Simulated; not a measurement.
C V, 2 electrons, occupied as 1s1.5 2p0.5 (fractional occupations, a model configuration). Method: Dirac Kohn-Sham, HCTH/407, spin-unpolarised, spherical densities, point nucleus; open shells fill j = l - 1/2 first; computed with a radial shooting solver on a logarithmic mesh with Libxc functionals.

Normalised radial functions P(r) = r R(r) (large component), r in bohr:

| r | 1s1/2 | 2s1/2 | 2p3/2 |
|---|---|---|---|
| 0.01833 | 0.4674 | 0.1413 | 0.0039 |
| 0.02018 | 0.5088 | 0.1538 | 0.0047 |
| 0.02221 | 0.5532 | 0.1672 | 0.0057 |
| 0.02445 | 0.6008 | 0.1815 | 0.0068 |
| 0.02713 | 0.6560 | 0.1980 | 0.0083 |
| 0.02986 | 0.7103 | 0.2143 | 0.0100 |
| 0.03287 | 0.7679 | 0.2314 | 0.0120 |
| 0.03618 | 0.8286 | 0.2495 | 0.0144 |
| 0.04015 | 0.8978 | 0.2700 | 0.0176 |
| 0.0442 | 0.9646 | 0.2896 | 0.0210 |
| 0.04865 | 1.0339 | 0.3099 | 0.0252 |
| 0.05355 | 1.1052 | 0.3305 | 0.0301 |
| 0.05895 | 1.1779 | 0.3513 | 0.0358 |
| 0.06541 | 1.2576 | 0.3737 | 0.0433 |
| 0.072 | 1.3310 | 0.3938 | 0.0515 |
| 0.07925 | 1.4032 | 0.4129 | 0.0611 |
| 0.08724 | 1.4730 | 0.4305 | 0.0723 |
| 0.0968 | 1.5443 | 0.4473 | 0.0866 |
| 0.1066 | 1.6045 | 0.4597 | 0.1020 |
| 0.1173 | 1.6576 | 0.4686 | 0.1198 |
| 0.1291 | 1.7017 | 0.4728 | 0.1404 |
| 0.1421 | 1.7350 | 0.4715 | 0.1640 |
| 0.1577 | 1.7569 | 0.4627 | 0.1932 |
| 0.1736 | 1.7620 | 0.4466 | 0.2239 |
| 0.1911 | 1.7511 | 0.4216 | 0.2584 |
| 0.2103 | 1.7228 | 0.3870 | 0.2969 |
| 0.2334 | 1.6718 | 0.3373 | 0.3431 |
| 0.2569 | 1.6056 | 0.2797 | 0.3900 |
| 0.2828 | 1.5216 | 0.2102 | 0.4406 |
| 0.3113 | 1.4210 | 0.1290 | 0.4945 |
| 0.3426 | 1.3059 | 0.0365 | 0.5512 |
| 0.3802 | 1.1684 | -0.0751 | 0.6148 |
| 0.4185 | 1.0334 | -0.1870 | 0.6743 |
| 0.4606 | 0.8950 | -0.3048 | 0.7331 |
| 0.5071 | 0.7575 | -0.4254 | 0.7894 |
| 0.5626 | 0.6146 | -0.5548 | 0.8453 |
| 0.6193 | 0.4923 | -0.6681 | 0.8895 |
| 0.6817 | 0.3824 | -0.7706 | 0.9241 |
| 0.7504 | 0.2873 | -0.8572 | 0.9466 |
| 0.826 | 0.2080 | -0.9233 | 0.9548 |
| 0.9166 | 0.1400 | -0.9668 | 0.9451 |
| 1.009 | 0.0927 | -0.9776 | 0.9176 |
| 1.111 | 0.0584 | -0.9591 | 0.8720 |
| 1.222 | 0.0348 | -0.9124 | 0.8098 |
| 1.356 | 0.0186 | -0.8343 | 0.7267 |
| 1.493 | 0.0097 | -0.7424 | 0.6394 |
| 1.644 | 0.0047 | -0.6376 | 0.5460 |
| 1.809 | 0.0021 | -0.5264 | 0.4504 |
| 1.991 | 0.0009 | -0.4159 | 0.3572 |
| 2.21 | 0.0003 | -0.3048 | 0.2641 |
| 2.432 | 0.0001 | -0.2164 | 0.1899 |
| 2.677 | 0.0000 | -0.1449 | 0.1293 |
| 2.947 | 0.0000 | -0.0912 | 0.0831 |
| 3.27 | 0.0000 | -0.0511 | 0.0479 |
| 3.6 | 0.0000 | -0.0278 | 0.0268 |
| 3.963 | 0.0000 | -0.0139 | 0.0139 |

1s1/2: eigenvalue -384.30 eV, 0 radial nodes, <r> = 0.261 bohr, 90 % of the charge inside 0.466 bohr. 2s1/2 (empty): eigenvalue -76.254 eV, 1 radial node at r = 0.355 bohr, <r> = 1.17 bohr, 90 % of the charge inside 1.80 bohr. 2p3/2 (empty): eigenvalue -69.664 eV, 0 radial nodes, <r> = 1.05 bohr, 90 % of the charge inside 1.69 bohr.

Cost: the run behind this took 0.04 s of wall time on one thread of Arm Neoverse V2. The host was shared with other jobs, which can slow a run.
